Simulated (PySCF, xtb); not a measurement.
Ga(H)(Cl)2(SH2) (Cl2GaH3S), SMILES S.[Cl][GaH][Cl] (of its parts, which are bonded in the computed structure), neutral, multiplicity 1.

Harmonic wavenumbers (cm⁻¹) from xtb with GFN2-xTB at its own minimum, in rising order: 65, 96, 103, 118, 160, 342, 349, 370, 390, 495, 521, 1115, 1693, 2388, 2400.

### Question
What does r2SCAN-D4/def2-SVP in PySCF 2.14.0 give at its own minimum? (Estimate from the structure and the level; the computed values follow.)

### Answer
83, 101, 121, 138, 179, 377, 399, 424, 469, 555, 613, 1173, 2049, 2667, 2691. Paired by order, the mean absolute difference is 96 cm⁻¹ and the zero-point energies are 15.2 and 17.2 kcal/mol.
